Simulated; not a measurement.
Values are calculated unless marked as measured or tabulated.
Initial-state core-level shifts of neutral rutherfordium when its valence configuration changes from [Rn] 5f14 6d2 7s2. Level of theory: scalar-relativistic Kohn-Sham, PBE, spin-polarised, spherical densities, point nucleus; open shells are filled with parallel spins first (spin-orbit coupling, left out, can overturn this in heavy ions) (a radial shooting solver on a logarithmic mesh with Libxc functionals). Shifts are changes of the shell-averaged eigenvalues in eV (positive: less bound).

valence	3d	4s	5d	6s
5f14 6d1 7s2 7p1	-2.906	-2.900	-2.928	-2.977
5f14 7s2 7p2	-5.989	-5.975	-6.032	-6.123
5f14 6d2 7s1.5 7p0.5	-0.853	-0.855	-0.856	-0.858
5f13 6d3 7s1.5 7p0.5	-7.681	-7.613	-6.883	-4.755
5f14 7s1 7p3	-7.474	-7.464	-7.525	-7.620
5f14 6d3 7s1	+0.959	+0.952	+0.976	+1.021
5f14 6d4	+1.506	+1.493	+1.545	+1.634
5f13 6d3 7s2	-6.815	-6.745	-6.016	-3.889
5f13.5 6d3 7s1.5	-2.821	-2.793	-2.438	-1.382

Cost: 10 timed runs behind this needed 0.39 to 0.43 s of wall time each (median 0.41 s), on one thread (processor not recorded).
